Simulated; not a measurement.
A set of 12 reactions (isomerisation), with CCSD(T)/CBS values in kJ/mol:

| reaction | ΔE |
| --- | --- |
| `OC#CC[SiH3]` → `O=C1CC[SiH2]1` | -129.6 |
| `N/C=C/C=O` → `C=C(O)C=N` | 19.1 |
| `N/C=C/C=O` → `N=CC1CO1` | 118.3 |
| `CB1CN1[SiH3]` → `C=C([SiH3])BN` | -35.5 |
| `O=CO[SiH2]CO` → `O=C[SiH](O)CO` | 35.6 |
| `C=CNCF` → `C/C=N/CF` | -1.4 |
| `ClC1(Cl)C[SiH2]1` → `Cl[C@@H]1[SiH2][C@H]1Cl` | 3.3 |
| `C=C=COC` → `C/C=C/C=O` | -156.3 |
| `ClC1C[SiH2]1` → `Cl[SiH]1CC1` | -159.8 |
| `C=[N][AlH][SiH3]` → `[SiH3][N]1[CH2][AlH]1` | 21.6 |
| `CN1CB[SiH2]1` → `CN1B[SiH]1C` | -155.7 |
| `C[SiH](O)O[SiH2]O` → `O[SiH2]C[SiH](O)O` | 112.7 |

Calculated with an electronic-structure code (gas phase, PBE0-D4/def2-TZVP geometries, no zero-point term in ΔE). CBS: MP2 limit from def2 TZ/QZ plus the TZ coupled-cluster correction, frozen cores. Double bonds are as drawn, so ΔE can hold a change between cis and trans. DFT in def2-TZVPP. B3LYP here is the variant with VWN-RPA as its local correlation; programs differ in this. Each species was taken in one conformer, which may not be the lowest.

**Question.** Give the mean, mean absolute and largest difference (level minus CCSD(T)/CBS, kJ/mol) for: r2SCAN-D4, PBE0-D4, B3LYP-D4, ωB97X-V, B2PLYP, r2SCAN, MP2/def2-TZVPP, SCS-MP2/def2-TZVPP, CCSD/def2-TZVPP, CCSD(T)/def2-TZVPP, HF/def2-QZVPP, SCS-MP2/def2-QZVPP, MP2/CBS(def2), CCSD/CBS(def2). (Estimate.)

**Answer.** The program gave:
| level | mean | mean absolute | largest |
| --- | --- | --- | --- |
| r2SCAN-D4 | 3.2 | 7.2 | 17.9 |
| PBE0-D4 | 2.7 | 7.0 | 15.3 |
| B3LYP-D4 | 6.0 | 6.5 | 23.8 |
| ωB97X-V | 2.3 | 6.1 | 15.1 |
| B2PLYP | 4.1 | 5.8 | 16.4 |
| r2SCAN | 3.3 | 7.3 | 17.9 |
| MP2/def2-TZVPP | -0.5 | 5.2 | -15.3 |
| SCS-MP2/def2-TZVPP | 0.6 | 4.3 | 6.9 |
| CCSD/def2-TZVPP | 0.8 | 3.5 | 7.2 |
| CCSD(T)/def2-TZVPP | -0.2 | 2.1 | 6.2 |
| HF/def2-QZVPP | 8.9 | 15.9 | 26.0 |
| SCS-MP2/def2-QZVPP | 0.7 | 4.2 | -8.5 |
| MP2/CBS(def2) | -0.3 | 6.3 | -21.4 |
| CCSD/CBS(def2) | 1.0 | 2.0 | 4.8 |

The largest T1 diagnostic in the set is 0.016, for `N/C=C/C=O` (customary mark 0.02).

CCSD(T)/CBS is a level of theory with its own doubt, and the functionals carry their triple-zeta basis error, so these figures describe this set and don't rank the functionals.

Wall-clock times of runs on species here (9 to 14 atoms): PBE0-D4/def2-TZVPP single point (23 runs), 1.3 to 9.5 s each on 2 to 4 threads, plus one NVIDIA H100 GPU for 2 of the runs; B3LYP-D4/def2-TZVPP single point (23 runs), 2.1 to 13 s each on 2 to 4 threads, plus one NVIDIA H100 GPU for 2 of the runs; PBE0-D4/def2-TZVP relaxation (23 runs), 13 s to 3.9 min each on 2 to 4 threads, plus one NVIDIA H100 GPU for 2 of the runs; PBE0-D4/def2-TZVP vibrational analysis (12 runs), 70 s to 3.4 min each on 2 to 4 threads. They ran on various AMD EPYC, Arm Neoverse and Intel Xeon processors (where recorded). Some hosts and some GPUs were shared with other jobs. The program was a development build.
